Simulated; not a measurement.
Isoelectronic series with 75 electrons, each ion in its NIST ground configuration. All-electron calculation, Dirac Kohn-Sham, PBE, spin-unpolarised, spherical densities, finite nucleus; open shells fill j = l - 1/2 first; Fermi nuclear charge, rms radius of each element as measured or else 0.836 A^(1/3) + 0.57 fm. Program: a radial shooting solver on a logarithmic mesh with Libxc functionals. Total energies (hartree) and mean radii <r> (bohr):

| ion | configuration | E (hartree) | 5d5/2 | 5d3/2 |
|---|---|---|---|---|
| Re | [Xe] 4f14 5d5 6s2 | -16715.0202 | 1.990 | 1.896 |
| Ir2+ | [Xe] 4f14 5d7 | -17853.5970 | 1.652 | 1.596 |
| Au4+ | [Xe] 4f14 5d7 | -19039.7597 | 1.401 | 1.363 |
| Tl6+ | [Xe] 4f14 5d7 | -20274.1440 | 1.242 | 1.211 |
| Bi8+ | [Xe] 4f14 5d7 | -21557.7125 | 1.126 | 1.099 |
| At10+ | [Xe] 4f14 5d7 | -22891.6474 | 1.035 | 1.011 |
| Fr12+ | [Xe] 4f14 5d7 | -24276.7752 | 0.9613 | 0.9389 |
| Ac14+ | [Xe] 4f14 5d7 | -25715.3080 | 0.8992 | 0.8781 |
| Pa16+ | [Xe] 4f14 5d7 | -27208.1452 | 0.8459 | 0.8259 |
| Np18+ | [Xe] 4f14 5d7 | -28757.0433 | 0.7995 | 0.7803 |

Timing: 10 timed runs behind this took 0.22 to 0.24 s of wall time each (median 0.23 s), on one thread (processor not recorded).
